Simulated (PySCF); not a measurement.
# NMR parameters of Hg(SiH3)2

Hg(SiH3)2, H6HgSi2, point group D3.

Cartesian coordinates in Å; atom numbers follow the order of the lines, from 1:
```xyz
9

Hg    0.003   -0.001    0.000
Si    0.000   -0.019    2.508
H     0.910   -1.084    3.041
H    -1.375   -0.281    3.042
H     0.463    1.296    3.056
Si    0.001    0.019   -2.508
H     1.346    0.402   -3.047
H    -1.001    1.000   -3.036
H    -0.347   -1.332   -3.056
```

GIAO calculations in PySCF on the PBE0-D3(BJ)/def2-SVP structure: isolated species, scalar relativity only through the core potential, equivalent atoms averaged; basis pcSseg-1 (def2-TZVP on Hg).

Question: Give the isotropic shieldings (ppm) with KT2, PBE0.

Answer: 
| atoms | environment | KT2 | PBE0 |
| --- | --- | --- | --- |
| Si2/Si6 | silicon bonded to Hg, 3 H | 478.5 | 469.2 |
| H3/H4/H5/H7/H8/H9 | hydrogen on a silicon bonded to Hg | 27.87 | 27.98 |
| HOMO–LUMO gap (eV) | – | 3.89 | 5.47 |

Question: And the chemical shifts, against references computed in the same way?

Answer: 
```csv
atoms,"nucleus, reference",KT2,PBE0
Si2/Si6,"$^{29}$Si, TMS",-117.4,-117.2
H3/H4/H5/H7/H8/H9,"$^{1}$H, TMS",3.31,3.29
```

Question: Which part of the shielding of Si2/Si6 depends on the functional?

Answer: Diamagnetic: KT2 883, PBE0 880 ppm; paramagnetic: KT2 -404, PBE0 -411 ppm.

Hg is described by an effective core potential, so it has no shielding of its own here; spin–orbit effects on the atoms bonded to it, which can be large, are absent, and the values of these neighbours are rough.

Wall-clock times with 9 atoms in the input: PBE0/pcSseg-1 Hg:def2-TZVP NMR shielding, 7.9 s; KT2/pcSseg-1 Hg:def2-TZVP NMR shielding, 13 s. They ran on one thread (processor not recorded). This isn't a like-for-like benchmark.
